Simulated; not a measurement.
Values are calculated unless marked as measured or tabulated.
Es71+, configuration [Ar] 3d10.

Level of theory: scalar-relativistic Kohn-Sham, SCAN, spin-polarised, spherical densities, finite nucleus; meta-GGA in the generalised Kohn-Sham scheme; Fermi nuclear charge, rms radius 5.85 fm (estimated from 0.836 A^(1/3) + 0.57 fm) (a radial shooting solver on a logarithmic mesh with Libxc functionals).

Energy parts (eV):
| part | energy |
|---|---|
| total | -788522.25 |
| kinetic | 981985.21 |
| electron-nucleus | -1869729.41 |
| Hartree | 108788.10 |
| exchange-correlation | -9566.15 |

Orbitals (lengths in bohr, moments of r in powers of bohr; <r^-3> diverges for s and p1/2; r(max) is where P^2 peaks):
orbital  occ.  eigenvalue (eV)  <r^-3>       <r^4>    r(max)  <1/r>
1s          2        -144055.7       -   1.311e-07  0.007062  140.9
2s          2        -31629.70       -  0.00001706   0.04289  33.37
2p          6        -26468.86   65810  0.00001677   0.03748  26.64
3s          2        -11491.23       -   0.0005519    0.1209  12.45
3p          6        -10052.86   17330   0.0006724    0.1250  10.61
3d         10        -8998.376    1805   0.0005011    0.1020  9.745

The highest occupied level is 3d at -8998.4 eV. Summed over all electrons, <r^2> = 0.3603 bohr^2, which gives a Langevin (diamagnetic) susceptibility term of -0.285 x 10^-6 cm^3/mol.

Empty levels of this run are not shown, since the potential may be unsettled where no density lies.

The calculation behind this took 0.19 s of wall time on one thread (processor not recorded).
